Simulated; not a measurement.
Born–Oppenheimer molecular dynamics of ClF2GeH3 (7 atoms, charge 0, multiplicity 1). It starts at the highest image of a converged band. Of that band: Neighbouring images differ by up to 1.3 eV, so the band resolves the path poorly. A vibrational analysis at the climbing image gives one clearly imaginary mode, 912i cm⁻¹: a first-order saddle point.

The calculation used an electronic-structure code, RKS PBE-D4/def2-mTZVP.

```json
{
  "ensemble": "NVE (velocity Verlet)",
  "time step": "0.5 fs",
  "steps asked": "200",
  "starting velocities drawn for": "300 K",
  "seed": "2207"
}
```

First frame:

```xyz
7
Properties=species:S:1:pos:R:3
Ge -0.319 0.017 -0.070
H 0.198 -0.119 1.638
F 1.419 0.184 -0.347
F -0.822 1.586 -0.619
H -0.688 -1.269 -0.817
Cl -2.368 -0.134 1.385
H -0.729 -0.147 1.832
```

Problem. How far do the bonds stretch over the last three quarters of this one trajectory? (Pairs bonded in most of those frames.)

Solution. 
```tsv
bond	mean (Å)	spread (Å)	shortest	longest
Ge1–F3	1.783	0.036	1.73	1.86
Ge1–F4	1.752	0.026	1.70	1.78
Ge1–H5	1.542	0.024	1.50	1.58
Ge1–Cl6	2.220	0.186	1.97	2.55
H2–H7	0.756	0.010	0.74	0.79
```

Mean temperature of the second half: 2715 K. The conserved energy stayed within 0.043 meV per atom of its start (net change 0.022 meV per atom), so the integration is sound. The kinetic energy rose, since the run started high on the potential surface and went downhill. It ends in pieces (ClF2GeH + H2), so much of that is their flight and rotation, not heat. A run of 0.1 ps of so small a system gives no equilibrium averages. The orbitals stay closed-shell, which can raise the energy where a bond breaks towards radicals; this wasn't checked here.

The run took 3.1 min on 2 threads of Intel(R) Xeon(R) 6975P-C (Granite Rapids) (shared host), peak memory 0.15 GiB.
